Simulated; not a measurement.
Trend from Li to Fr: ionisation energy by Delta-SCF between NIST ground configurations, and size. All-electron calculation, Dirac Kohn-Sham, LDA (Slater exchange, Perdew-Wang correlation), spin-unpolarised, spherical densities, finite nucleus; Fermi nuclear charge, rms radius of each element as measured or else 0.836 A^(1/3) + 0.57 fm. Program: a radial shooting solver on a logarithmic mesh with Libxc functionals.

species,configuration,IE (eV),NIST (eV),kind,outermost,<r> outermost (bohr)
Li,[He] 2s1,5.237,5.392,exp.,2s1/2,3.93
K,[Ar] 4s1,4.404,4.341,exp.,4s1/2,4.90
Rb,[Kr] 5s1,4.274,4.177,exp.,5s1/2,5.12
Cs,[Xe] 6s1,3.996,3.894,exp.,6s1/2,5.54
Fr,[Rn] 7s1,4.187,4.073,exp.,7s1/2,5.40

Reference values: NIST Atomic Spectra Database (exp. = measured, semi-emp. = semi-empirical, theory = theoretical value adopted there). Spin polarisation and multiplet splitting are left out, so open shells lie too high by an amount that depends on their filling.

Beside tabulated values, note that spin-unpolarised runs miss the spin-polarisation part of the exchange energy of open shells.

Time and hardware: 10 timed runs behind this needed 0.01 to 0.17 s of wall time each (median 0.08 s), on one thread (processor not recorded).
